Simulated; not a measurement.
Neutral potassium, configuration [Ar] 4s1.

Method: scalar-relativistic Kohn-Sham, RPBE, spin-polarised, spherical densities, finite nucleus; open shells are filled with parallel spins first; Fermi nuclear charge, rms radius 3.4349 fm; computed with a radial shooting solver on a logarithmic mesh with Libxc functionals.

Energy parts (Ry):
total: -1204.50393
kinetic: 1211.73314
electron-nucleus: -2866.07710
Hartree: 516.89680
exchange-correlation: -67.05677

Orbitals (lengths in bohr, moments of r in powers of bohr; r(max) is where P^2 peaks):
orbital  occ.  eigenvalue (Ry)   r(max)      <r>
1s up       1        -258.9283  0.05300  0.08103
1s down     1        -258.9274  0.05300  0.08103
2s up       1        -25.98349   0.3180   0.3873
2s down     1        -25.98258   0.3180   0.3873
2p up       3        -20.58113   0.2628   0.3504
2p down     3        -20.58025   0.2628   0.3504
3s up       1         -2.59987    1.078    1.269
3s down     1         -2.59556    1.078    1.268
3p up       3         -1.38232    1.158    1.435
3p down     3         -1.37665    1.158    1.433
4s up       1         -0.18493    4.267    5.000
4p up       0         -0.07308    5.439    7.003

The highest occupied level is 4s up at -2.516 eV. Summed over all electrons, <r^2> = 48.49 bohr^2, which gives a Langevin (diamagnetic) susceptibility term of -38.4 x 10^-6 cm^3/mol. The electron density at the nucleus is 5217 e/bohr^3 (large components only). The density falls to 0.001 e/bohr^3 at r = 4.46 bohr. The spin density at the nucleus is 1.123 e/bohr^3 (1s 0.013, 2s 0.002, 3s -0.025, 4s 1.132). For comparison, the ionisation energy in NIST's Atomic Spectra Database is 4.341 eV (measured). In exact Kohn-Sham theory the highest level is minus the ionisation energy, but local and semilocal functionals leave it too shallow, through self-interaction and a potential that decays too fast; potentials with the right tail come closer. Spin moment in Bohr magnetons: 1.

Timing: the run behind this took 0.27 s (wall time) on one thread (processor not recorded).
